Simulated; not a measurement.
Consider the redistribution: `C[O][GeH]([CH3])[SeH]` + `C[SiH](F)[GeH3]` → `[CH3][GeH]([F])[SeH]` + `CO[SiH](C)[GeH3]`.

Computed with an electronic-structure code on PBE0-D4/def2-TZVP structures; ΔE is electronic, products minus reactants. CCSD(T)/CBS is the MP2 limit (def2-TZVPP, def2-QZVPP) plus CCSD(T) − MP2 in def2-TZVPP, frozen cores. Functionals use def2-TZVPP. B3LYP here is the variant with VWN-RPA as its local correlation; programs differ in this. For Ge, Se outer-core shells are correlated without core-valence functions, which leaves a few kJ/mol of doubt a bond. Scalar relativity is left out up to krypton. One conformer a species, not always the lowest.

| level | ΔE (eV) |
| --- | --- |
| B3LYP-D4 | 0.06 |
| r2SCAN | 0.06 |

**Question.** What does CCSD(T)/CBS give? (An estimate is asked.)

**Answer.** The program gave: +0.10 eV. The listed levels differ from it by -0.04, -0.04 eV.

Largest T1 diagnostic among the species: 0.012.

In def2-TZVPP, CCSD(T) changes the Hartree–Fock value by +0.07 eV (the triples alone add +0.01 eV) and MP2 changes it by +0.08 eV.

CCSD(T)/CBS has its own doubt, a few kJ/mol and more with outer-core shells, so smaller differences from it don't rank the levels.

Wall times of runs on species here: CCSD(T)/def2-TZVPP single point (4 runs), 23 s to 6.4 min each. They ran on 2 to 8 threads of various AMD EPYC, Arm Neoverse and Intel Xeon processors, plus one NVIDIA H100 GPU for one of the runs. Shared hosts and GPUs; development build.
